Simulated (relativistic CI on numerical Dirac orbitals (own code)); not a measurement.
**Forbidden transitions in Ds¹⁰⁺**

Calculated at this level of theory: Dirac-Coulomb-Breit CI, separate exchange-only KLI orbitals for each configuration, a model potential for QED, unscaled Slater integrals (own radial code, finite nucleus).

Configurations in the expansion (outside the closed core [Xe] 4f14 5d10): 5f¹⁴6s²6p⁶, 5f¹⁴6s²6p⁵6d, 5f¹⁴6s²6p⁵6f, 5f¹³6s²6p⁶6d, 5f¹⁴6s6p⁶6d, 5f¹⁴6s²6p⁵7s, 5f¹³6s²6p⁶5g, 5f¹³6s²6p⁶7s, 5f¹⁴6s²6p⁵6g, 5f¹⁴6s²6p⁵7p, 5f¹³6s²6p⁶7p, 5f¹⁴6s6p⁶6f. Double excitations out of closed p, d and f shells are left out; levels of such configurations are missing from the list, as are those of other unlisted configurations, and high levels can miss mixing partners.

| λ vac (Å) | Lower | Upper | Type | A (s⁻¹) | gf | Branching (%) |
| --- | --- | --- | --- | --- | --- | --- |
| 181.26 | 5f¹⁴6s²6p⁶ ¹S0 [1] | 5f¹³6s²6p⁶6d ¹D°2 [18] | M2 | 1.53e+02 | 3.76e-09 | 5.5 |
| 243.89 | 5f¹⁴6s²6p⁶ ¹S0 [1] | 5f¹⁴6s²6p⁵6d ¹D°2 [7] | M2 | 2.73e+02 | 1.22e-08 | 34.9 |
| 546.56 | 5f¹⁴6s²6p⁵6d ³P°1 [3] | 5f¹³6s²6p⁶6d ¹D°2 [18] | E2 | 3.08e+02 | 6.89e-08 | 11.1 |
| 565.92 | 5f¹⁴6s²6p⁵6d ³F°3 [4] | 5f¹³6s²6p⁶6d ³H°4 [19] | E2 | 3.93e+02 | 1.70e-07 | 22.2 |
| 578.50 | 5f¹⁴6s²6p⁵6d ³P°0 [2] | 5f¹⁴6s²6p⁵7s ³P°2 [14] | E2 | 3.82e+03 | 9.58e-07 | 11.7 |
| 579.84 | 5f¹⁴6s²6p⁵6d ³F°3 [4] | 5f¹³6s²6p⁶6d ¹D°2 [18] | E2 | 2.55e+02 | 6.43e-08 | 9.2 |
| 591.47 | 5f¹⁴6s²6p⁵6d ³D°2 [5] | 5f¹³6s²6p⁶6d ¹D°2 [18] | E2 | 2.21e+02 | 5.79e-08 | 8.0 |
| 619.60 | 5f¹⁴6s²6p⁵6d ³P°1 [3] | 5f¹⁴6s²6p⁵7s ³P°2 [14] | E2 | 7.45e+03 | 2.15e-06 | 22.8 |
| 650.90 | 5f¹⁴6s²6p⁵6d ³P°1 [3] | 5f¹³6s²6p⁶6d ³D°3 [12] | E2 | 5.73e+02 | 2.55e-07 | 48.3 |
| 662.72 | 5f¹⁴6s²6p⁵6d ³F°3 [4] | 5f¹⁴6s²6p⁵7s ³P°2 [14] | E2 | 5.61e+03 | 1.85e-06 | 17.1 |
| 669.99 | 5f¹⁴6s²6p⁵6d ¹D°2 [7] | 5f¹³6s²6p⁶6d ³D°3 [20] | E2 | 6.14e+02 | 2.89e-07 | 33.8 |
| 673.49 | 5f¹⁴6s²6p⁵6d ³F°4 [6] | 5f¹³6s²6p⁶6d ¹D°2 [18] | E2 | 2.61e+02 | 8.86e-08 | 9.4 |
| 677.96 | 5f¹⁴6s²6p⁵6d ³D°2 [5] | 5f¹⁴6s²6p⁵7s ³P°2 [14] | E2 | 6.70e+03 | 2.31e-06 | 20.5 |
| 682.79 | 5f¹⁴6s²6p⁵6d ³F°3 [4] | 5f¹³6s²6p⁶6d ³G°4 [13] | E2 | 2.79e+02 | 1.75e-07 | 32.6 |
| 688.86 | 5f¹⁴6s²6p⁵6d ³F°4 [6] | 5f¹³6s²6p⁶6d ³H°6 [16] | E2 | 7.04e+02 | 6.51e-07 | 63.2 |
| 698.98 | 5f¹⁴6s²6p⁵6d ³D°2 [5] | 5f¹³6s²6p⁶6d ³G°4 [13] | E2 | 5.52e+02 | 3.64e-07 | 64.4 |
| 705.95 | 5f¹⁴6s²6p⁵6d ¹D°2 [7] | 5f¹³6s²6p⁶6d ¹D°2 [18] | E2 | 6.84e+02 | 2.55e-07 | 24.8 |
| 715.61 | 5f¹⁴6s²6p⁵6d ³D°2 [5] | 5f¹³6s²6p⁶6d ³D°3 [12] | E2 | 5.00e+02 | 2.69e-07 | 42.2 |
| 733.17 | 5f¹⁴6s²6p⁵6d ³F°3 [4] | 5f¹³6s²6p⁶6d ³H°5 [11] | E2 | 5.61e+02 | 4.97e-07 | 99.4 |
| 734.59 | 5f¹⁴6s²6p⁵6d ³D°3 [8] | 5f¹³6s²6p⁶6d ¹G°4 [21] | E2 | 3.64e+02 | 2.65e-07 | 30.3 |
| 787.95 | 5f¹⁴6s²6p⁵6d ³F°4 [6] | 5f¹⁴6s²6p⁵7s ³P°2 [14] | E2 | 7.17e+03 | 3.34e-06 | 21.9 |
| 949.36 | 5f¹⁴6s²6p⁵6d ³D°3 [8] | 5f¹⁴6s²6p⁵7s ³P°2 [14] | E2 | 1.38e+03 | 9.33e-07 | 4.2 |
| 2194.9 | 5f¹⁴6s²6p⁵6d ³F°3 [4] | 5f¹⁴6s²6p⁵6d ³D°3 [8] | M1 | 2.43e+02 | 1.23e-06 | 28.6 |
| 2244.4 | 5f¹³6s²6p⁶6d ³P°2 [10] | 5f¹³6s²6p⁶6d ¹D°2 [18] | M1 | 3.63e+02 | 1.37e-06 | 13.1 |
| 2371.5 | 5f¹⁴6s²6p⁵6d ³D°2 [5] | 5f¹⁴6s²6p⁵6d ³D°3 [8] | M1 | 5.91e+02 | 3.49e-06 | 69.4 |
| 2420.8 | 5f¹⁴6s²6p⁵6d ³P°1 [3] | 5f¹⁴6s²6p⁵6d ¹D°2 [7] | M1 | 3.68e+02 | 1.62e-06 | 47.1 |
| 2480.8 | 5f¹³6s²6p⁶6d ³H°5 [11] | 5f¹³6s²6p⁶6d ³H°4 [19] | M1 | 8.26e+02 | 6.86e-06 | 46.7 |
| 2707.8 | 5f¹³6s²6p⁶6d ³D°3 [12] | 5f¹³6s²6p⁶6d ³D°3 [20] | M1 | 3.72e+02 | 2.87e-06 | 20.5 |
| 3052.8 | 5f¹³6s²6p⁶6d ³H°5 [11] | 5f¹³6s²6p⁶6d ³H°6 [16] | M1 | 4.09e+02 | 7.44e-06 | 36.7 |
| 4169.7 | 5f¹⁴6s²6p⁵6d ³F°3 [4] | 5f¹⁴6s²6p⁵6d ³F°4 [6] | M1 | 1.58e+02 | 3.70e-06 | 99.8 |

Terms are leading LS components. Brackets give the number of a level in order of energy, since labels repeat. The list gives strong lines, with weight on those to low levels. Levels whose partners in the same complex of configurations lie outside the list can be far off, and so can their lines. Rates are taken at the computed energies, electric ones in the length gauge.

At this charge transitions that keep the count of f electrons are usually good to a few per cent. Levels and lines within the n = 5 or 6 shells can be off by up to 10 % or somewhat more, and those that change n by about 2 %, since core polarisation is missing. Levels that differ in their count of f electrons can be misplaced by several ten thousand cm⁻¹, since the correlation energy of f electrons is missing or only estimated; rates across such gaps can be off by orders of magnitude.

LS names give the leading component of a level, which can be under half, so a name can repeat, a term be missing and a line seem to break the LS rules.

Run time: the calculation behind this took 1.2 s of wall time on one thread of Intel Xeon 6975P-C (Granite Rapids). The host was shared, so the time is rough.
